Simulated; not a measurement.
Reaction (ligand exchange at a Ga–C bond): `Cl[SiH2][CH2][GaH2]` + `PS` → `S[PH][GaH2]` + `C[SiH2]Cl`

Isolated molecules relaxed with PBE0-D4/def2-TZVP; ΔE leaves out vibrations. CCSD(T)/CBS adds triple-zeta CCSD(T) − MP2 to the extrapolated MP2 energy (def2 sets, frozen cores). This one scheme is used for every species. Functionals use def2-TZVPP. For Ga outer-core shells are correlated without core-valence functions, which leaves a few kJ/mol of doubt a bond. Scalar relativity is left out up to krypton. One conformer a species, not always the lowest. Close contacts that the SMILES don't draw, and that count in the energies: Ga···Cl 2.78 Å in `Cl[SiH2][CH2][GaH2]`; Ga···S 2.53 Å in `S[PH][GaH2]`.

| level | ΔE (kJ/mol) |
| --- | --- |
| r2SCAN-D4 | -57.0 |
| ωB97X-V | -45.5 |

(1) What does CCSD(T)/CBS give? (An estimate is asked.)

Largest T1 diagnostic among the species: 0.014.

## Answers

(1) Computed: -50.5 kJ/mol. The listed levels differ from it by -6.5, 5.0 kJ/mol.

From PBE to PBE0 (25 % exact exchange), in def2-TZVPP and without D4, ΔE moves by +3.9 kJ/mol. In def2-TZVPP, CCSD(T) changes the Hartree–Fock value by −8.5 kJ/mol (the triples alone add −2.9 kJ/mol) and MP2 changes it by −8.6 kJ/mol.

CCSD(T)/CBS has its own doubt, a few kJ/mol and more with outer-core shells, so smaller differences from it don't rank the levels.

Wall-clock times of runs on species here (5 to 10 atoms): PBE0-D4/def2-TZVPP single point (4 runs), 1.1 to 4 s each on 2 to 4 threads; PBE0-D4/def2-TZVP vibrational analysis (3 runs), 20 to 74 s each on 2 threads. They ran on various AMD EPYC and Arm Neoverse processors (where recorded). Some hosts were shared with other jobs. The program was a development build.
